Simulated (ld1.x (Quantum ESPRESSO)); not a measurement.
An odd input for ld1.x (Quantum ESPRESSO) 7.5 (gadolinium)

Command:

```bash
ld1.x < Gd.in > Gd.out
```

Input:

```
&input
   title='Gd', zed=64., rel=1, dft='PBE', iswitch=3,
   config='[Xe] 4f7 5d1 6s2 6p0',
   nld=4, rlderiv=3.55, eminld=-6.0, emaxld=5.0, deld=0.02
 /
 &inputp
   pseudotype=3, tm=.true., lloc=-2, rcloc=12.0,
   nlcc=.true.,
   which_augfun='PSQ', rmatch_augfun_nc=.true.,
   file_pseudopw='Gd.UPF', file_wfcaegen='ae.wfc', file_wfcncgen='nc.wfc', file_beta='beta', file_chi='chi', file_wfcusgen='us.wfc'
 /
8
5S  1  0   2.00   0.00  2.15  2.40  0.0
6S  2  0   2.00   0.00  2.15  2.40  0.0
5P  2  1   6.00   0.00  2.60  2.95  0.0
6P  3  1   0.00   0.00  2.60  2.95  0.0
5D  3  2   1.00   0.00  2.65  3.25  0.0
5D  3  2   0.00   2.90  2.65  3.25  0.0
4F  4  3   7.00   0.00  0.55  0.65  0.0
4F  4  3   0.00  -0.10  0.55  0.65  0.0
 &test
   configts(1)='4f7 5s2 5p6 5d1 6s2 6p0'
 /
```

Output (end):

```
     Eh   =    8737.032733 Ry,    4368.516366 Ha,  118873.386168 eV
     Exc  =    -497.030984 Ry,    -248.515492 Ha,   -6762.451039 eV

     normalization and overlap integrals

     s(1S/1S) =  1.000000  <r> =   0.0219  <r2> =    0.0007  r(max) =   0.0140
     s(2S/2S) =  1.000000  <r> =   0.0933  <r2> =    0.0103  r(max) =   0.0794
     s(2P/2P) =  1.000000  <r> =   0.0824  <r2> =    0.0083  r(max) =   0.0642
     s(3S/3S) =  1.000000  <r> =   0.2444  <r2> =    0.0682  r(max) =   0.2239
     s(3P/3P) =  1.000000  <r> =   0.2430  <r2> =    0.0684  r(max) =   0.2212
     s(4S/4S) =  1.000000  <r> =   0.5528  <r2> =    0.3448  r(max) =   0.5174
     s(4P/4P) =  1.000000  <r> =   0.5851  <r2> =    0.3893  r(max) =   0.5372
     s(3D/3D) =  1.000000  <r> =   0.2212  <r2> =    0.0575  r(max) =   0.1811
     s(5S/5S) =  1.000000  <r> =   1.3324  <r2> =    1.9970  r(max) =   1.1956
     s(5P/5P) =  1.000000  <r> =   1.5609  <r2> =    2.7695  r(max) =   1.3547
     s(4D/4D) =  1.000000  <r> =   0.6359  <r2> =    0.4690  r(max) =   0.5577
     s(4F/4F) =  1.000000  <r> =   0.8661  <r2> =    0.9898  r(max) =   0.5647
     s(5D/5D) =  1.000000  <r> =   2.8481  <r2> =   10.0759  r(max) =   1.9467
     s(6S/6S) =  1.000000  <r> =   3.9903  <r2> =   18.1072  r(max) =   3.3741
     s(6P/6P) =  1.000000  <r> =   5.6409  <r2> =   36.7719  r(max) =   4.5545

     ------------------------ End of All-electron run ------------------------

     --------------------- Generating US pseudopotential ---------------------

      Generating local potential from pseudized AE potential:
      Matching radius rcloc =  12.0000
      Enforcing V''(0)=0 (lloc=-2)

      Local pseudo, rcloc=12.075 Estimated cut-off energy=     0.23 Ry

      Computing core charge for nlcc:

       r > 0.83 : true rho core
       r < 0.83 : rho core = a sin(br)/r    a=  39.24  b=   3.19

      Integrated core pseudo-charge :  13.59
      Wfc-us  5S rcutus= 2.378  Estimated cut-off energy=    10.04 Ry

 %%%%%%%%%%%%%%%%%%%%%%%%%%%%%%%%%%%%%%%%%%%%%%%%%%%%%%%%%%%%%%%%%%%%%%%%%%%%%%
     Error in routine compute_chi (1):
     phi_in too large before r_c
 %%%%%%%%%%%%%%%%%%%%%%%%%%%%%%%%%%%%%%%%%%%%%%%%%%%%%%%%%%%%%%%%%%%%%%%%%%%%%%

     stopping ...
```

Task: This input was made by a single change from one that runs to its end. What was changed?

Result: The change: rcloc set to 12.0 bohr. The program stops during the generation: "compute_chi: phi_in too large before r_c".

Timing: of two timed runs behind this (1 unconverged or failed), the shorter lasted 0.22 s of wall time and the longer 4.2 s, on one thread (processor not recorded).
